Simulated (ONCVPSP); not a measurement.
What one change does to a pseudopotential (uranium, ONCV)

* Element: uranium
* Generator: ONCVPSP 4.0.1
* Type: optimised norm-conserving Vanderbilt (ONCV)
* Functional: PBE
* Relativity: scalar-relativistic
* Frozen core: [Xe] 4f14 5d10
* Valence charge: 14
* Reference configuration: 5f3 6s2 6p6 6d1 7s2
* Partial waves: 6s+7s: rc 2.80 bohr, ncon 3, nbas 8, qcut 4.5 1/bohr, 2 projectors; 6p: rc 2.10 bohr, ncon 4, nbas 9, qcut 4.2 1/bohr, 2 projectors, debl 3.2 Ha; 6d: rc 4.00 bohr, ncon 3, nbas 8, qcut 4 1/bohr, 1 projector; 5f: rc 1.80 bohr, ncon 3, nbas 8, qcut 8.7 1/bohr, 2 projectors, debl 1.6 Ha
* Local potential: polynomial inside 1.20 bohr (lpopt 3, dvloc0 0 Ha)
* Core correction: none

Change: f: qcut 12.5.

Cutoffs: the cutoffs (Ha) at which the residual kinetic energy of the hardest occupied pseudo-wave falls to 1 and 0.1 mHa per electron; they do not see the model core or the augmentation charge, which bear on the density cutoff. Errors are all-electron minus pseudo energies relative to the spin-unpolarised reference configuration.

Problem. Predict the effect on cutoff, ghosts and configuration errors.

Solution. The potential gets harder (31 Ha and 56 Ha → 43 Ha and 56 Ha); both files keep a bound ghost (s); the errors of the 3 common tests hardly move. The waves are optimised to have the least kinetic energy above qcut, so the cutoff follows it (qcut²/2 in Ha).

```tsv
quantity	base	changed
cutoff, loose	31 Ha	43 Ha
cutoff, tight	56 Ha	56 Ha
loose cutoff by channel	s 5.4 Ha, p 10 Ha, d 4.4 Ha, f 31 Ha	s 5.4 Ha, p 10 Ha, d 4.4 Ha, f 43 Ha
bound ghosts	s	s
GHOST(+) flags under 300 eV	d at 18.6 eV, p at 66.8 eV	d at 18.6 eV, p at 66.8 eV
tests with a reliable result	3 of 4	3 of 4
error for 5f3 6s2 6p6 6d1 7s1, meV [ΔE 6.71 eV]	-4.3	-4.2
error for 5f3 6s2 6p6 6d1 7s0, meV [ΔE 18.75 eV]	-13	-12
error for 5f3 6s2 6p5 6d1 7s2, meV [ΔE 27.59 eV]	-41	-41
s: phases at 2.84 bohr within 0.05 rad from the reference energy up to (Ha; the scan ends near 5)	2.5	2.5
p: phases at 2.13 bohr within 0.05 rad from the reference energy up to (Ha; the scan ends near 5)	2.4	2.4
d: phases at 4.07 bohr within 0.05 rad from the reference energy up to (Ha; the scan ends near 5)	0.3	0.3
f: phases at 1.82 bohr within 0.05 rad from the reference energy up to (Ha; the scan ends near 5)	to the end of the scan	to the end of the scan
```

 A true bound ghost makes a file unfit for plane-wave use even where its test errors are small: the radial tests pick states by their node count and pass the ghost by.

The phases are scanned on a grid, which can step over a narrow ghost, so a range of agreement may be shorter than given.

Run times: of two timed runs behind this, the shorter took 5.4 s of wall time and the longer 5.5 s, on one thread (processor not recorded).
